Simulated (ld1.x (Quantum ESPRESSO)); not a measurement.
**LDA (PZ) PAW dataset for W, scalar-relativistic all-electron reference.**

Input for ld1.x (Quantum ESPRESSO) 7.5:

```
&input
   title='W', zed=74., rel=1, dft='PZ', iswitch=3,
   config='[Xe] 4f14 5d4 6s2 6p0',
   nld=3, rlderiv=2.65, eminld=-8.0, emaxld=5.0, deld=0.04
 /
 &inputp
   pseudotype=3, lpaw=.true., tm=.true., lloc=-1, rcloc=1.25,
   nlcc=.true., new_core_ps=.true.,
   which_augfun='PSQ', rmatch_augfun_nc=.true.,
   file_pseudopw='W.UPF', file_wfcaegen='ae.wfc', file_wfcncgen='nc.wfc', file_beta='beta', file_chi='chi', file_wfcusgen='us.wfc'
 /
6
5S  1  0   2.00   0.00  1.35  1.50  0.0
6S  2  0   2.00   0.00  1.35  1.50  0.0
5P  2  1   6.00   0.00  1.75  2.05  0.0
6P  3  1   0.00   0.00  1.75  2.05  0.0
5D  3  2   4.00   0.00  2.00  2.45  0.0
5D  3  2   0.00   3.45  2.00  2.45  0.0
 &test
   configts(1)='5s2 5p6 5d4 6s2 6p0'
 /
```

Command:

```bash
ld1.x < W.in > W.out
```

The program printed (shortened: banner, matrices, multipoles, cross overlaps and the repeated all-electron block are left out):

```
[... start of the log left out ...]
     s(5D/5D) =  1.000000  <r> =   2.0698  <r2> =    5.2487  r(max) =   1.5045
     s(6S/6S) =  1.000000  <r> =   3.1576  <r2> =   11.3874  r(max) =   2.6404
     s(6P/6P) =  1.000000  <r> =   4.7079  <r2> =   25.9458  r(max) =   3.7469

     ------------------------ End of All-electron run ------------------------

     --------------------- Generating PAW atomic setup --------------------

      Generating local potential from pseudized AE potential:
      Matching radius rcloc =   1.2500

      Local pseudo, rcloc= 1.247 Estimated cut-off energy=    16.06 Ry

      Computing core charge for nlcc:

       r > 0.85 : true rho core
      Core charge pseudized with two Bessel functions
      Integrated core pseudo-charge :  29.01
      Wfc-us  5S rcutus= 1.486  Estimated cut-off energy=    24.08 Ry
      Wfc-us  6S rcutus= 1.486  Estimated cut-off energy=    45.59 Ry
      Wfc-us  5P rcutus= 2.056  Estimated cut-off energy=    20.39 Ry
      Wfc-us  6P rcutus= 2.056  Estimated cut-off energy=    37.90 Ry
      Wfc-us  5D rcutus= 2.450  Estimated cut-off energy=    19.33 Ry
      Wfc-us  5D rcutus= 2.450  Estimated cut-off energy=    18.03 Ry

     Required augmentation: PSQ   radius:    2.450000

     Q pseudized with Bessel functions
     Expected ecutrho=     185.8518 due to l1=  0   l2=  2

 %%%%%%%%%%%%%%%%%%%%%%%%%%%%%%%%%%%%%%%%%%%%%%%%%%%%%%%%%%%%%%%%%%%%%%%%%%%%%%
     Error in routine new_paw_hamiltonian (1):
     negative rho
 %%%%%%%%%%%%%%%%%%%%%%%%%%%%%%%%%%%%%%%%%%%%%%%%%%%%%%%%%%%%%%%%%%%%%%%%%%%%%%

     stopping ...
```

The run stopped because the spherical valence density built from the smooth waves and the augmentation charge turned negative at some radius.

The run took about 0.16 s on one core of a shared server CPU.
